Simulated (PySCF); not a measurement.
# Input and output

[Tl(OCH3)2]+ (singlet). PySCF 2.14.0, RKS B3LYP, Tl def2-SVP with ECP60, O def2-SVP, C def2-SVP, H def2-SVP; non-relativistic Hamiltonian with scalar-relativistic core potentials where named; density fitting; no spin-orbit coupling. Purpose: singlet excitations, Tamm-Dancoff B3LYP.

```python
mol = gto.M(atom='''
Tl     0.00000     0.26757    -0.04344
O      2.01365     0.43168     0.22787
C      2.98163    -0.07215    -0.69248
H      2.91074     0.39017    -1.68947
H      3.93987     0.23946    -0.23659
H      2.97186    -1.17097    -0.76291
O     -2.01365     0.43168     0.22787
C     -2.98163    -0.07215    -0.69248
H     -2.91074     0.39017    -1.68947
H     -2.97186    -1.17097    -0.76291
H     -3.93987     0.23946    -0.23659''',
    basis={'Tl': 'def2-SVP', 'O': 'def2-SVP', 'C': 'def2-SVP', 'H': 'def2-SVP'},
    ecp={'Tl': 'def2-SVP'},
    charge=1, spin=0)
mf = dft.RKS(mol, xc='B3LYP')
mf.grids.atom_grid = (50, 194)
mf = mf.density_fit()  # fitting sets: Tl def2-universal-JKFIT, O def2-universal-JKFIT, C def2-universal-JKFIT, H def2-universal-JKFIT
mf.conv_tol = 1e-08; mf.max_cycle = 55
mf.kernel(dm0)  # dm0: converged density of the relaxed state
td = mf.TDA(); td.nstates = 8; td.kernel()
```

Run from Python with OMP_NUM_THREADS=2; the lines above give its settings. Where DIIS fails, smearing, a level shift and second-order steps follow.
It took 61 s on 2 threads of Intel(R) Xeon(R) Platinum 8488C (Sapphire Rapids), on a shared host, from an already converged density.

(1) Where do the frontier levels lie, over both spins?

(2) What are the Mulliken charges and spins?

(3) Which singlet excitations follow (Tamm-Dancoff, 8 states)?

The geometry was relaxed with B3LYP (Tl def2-SVP with ECP60, O def2-SVP, C def2-SVP, H def2-SVP).

## Answers

(1) HOMO -12.86 eV, LUMO -9.23 eV. 

(2) 
```json
{"atom": "Tl1", "charge (e)": "1.031", "spin (e)": "0.000"}
{"atom": "O2", "charge (e)": "-0.409", "spin (e)": "0.000"}
{"atom": "C3", "charge (e)": "0.151", "spin (e)": "0.000"}
{"atom": "H4", "charge (e)": "0.069", "spin (e)": "0.000"}
{"atom": "H5", "charge (e)": "0.103", "spin (e)": "0.000"}
{"atom": "H6", "charge (e)": "0.071", "spin (e)": "0.000"}
{"atom": "O7", "charge (e)": "-0.410", "spin (e)": "0.000"}
{"atom": "C8", "charge (e)": "0.151", "spin (e)": "0.000"}
{"atom": "H9", "charge (e)": "0.069", "spin (e)": "0.000"}
{"atom": "H10", "charge (e)": "0.071", "spin (e)": "0.000"}
{"atom": "H11", "charge (e)": "0.103", "spin (e)": "0.000"}
```

(3) 
```
state    eV  oscillator strength
    1  2.25               0.0000
    2  2.65               0.0014
    3  4.21               0.3968
    4  4.54               0.0022
    5  5.21               0.0001
    6  5.50               0.0111
    7  5.57               0.0000
    8  5.59               0.0018
```
Functionals without range separation put charge-transfer states too low; the basis has no diffuse functions.
